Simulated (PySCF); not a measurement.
# Dy(III) with different ligands

Computed with PySCF 2.14.0, PBE0, def2-SVP on the ligands, density fitting, scalar-relativistic core potentials, no spin-orbit coupling, vacuum. The metal has lcecp-1-SVP with ECP55. Each complex is relaxed within the symmetry of a template of the same shape. Distances are means of the shortest metal–ligand contacts, charges and spins Mulliken's; removal energies are rigid, with the ligand's formal charge and no counterpoise, so too large; for an anion taken off a cation in vacuum most of it is the attraction of opposite charges, and multiply charged cations can part far more cheaply with an electron moved from ligand to metal. lcecp potentials hold a fixed number of 4f electrons in the core, out of states, spins and gaps. Ligands: NC cyanide bound by N.

```csv
complex,point group,M–first ligand (Å),charge on M (e),removal of one first-named ligand (eV),"strongest infrared band, degenerate modes summed (cm⁻¹)",unstable modes (below −25 cm⁻¹)
[DyH2]+,C2v,1.907,1.20,15.79,1655,0
[Dy(NH2)2]+,C2v,2.071,1.20,17.15,630,0
[Dy(CN)2]+,C2v,2.248,1.58,13.75,2270,0
[Dy(NC)2]+,C2v,2.100,1.58,13.94,2056,0
[DyBr2]+,C2v,2.521,1.26,13.82,278,0
[DyCl2]+,C2v,2.372,1.29,14.90,398,0
```

(1) What does the calculation give for [Dy(OH)2]+?

Moved off a saddle point of the template and relaxed again: [Dy(NH2)2]+. One start shape was tried for each, so a minimum needn't be the lowest isomer.

## Answers

(1) point group: C2v, M–first ligand (Å): 1.954, charge on M (e): 1.39, removal of one first-named ligand (eV): 17.76, strongest infrared band, degenerate modes summed (cm⁻¹): 3934, unstable modes (below −25 cm⁻¹): 0.
```xyz
5

Dy    0.0000    0.0000   -0.5656
O     1.6313   -0.0345    0.5098
H     2.2894   -0.0482    1.2124
O    -1.6313    0.0345    0.5098
H    -2.2894    0.0482    1.2124
```

Cost: 28 timed runs behind this (inputs of 3 to 7 atoms) needed 0.2 to 85 s of wall time each (median 8.8 s), on 2 threads of various AMD EPYC, Arm Neoverse and Intel Xeon processors. The hosts were shared with other jobs, which can slow a run.
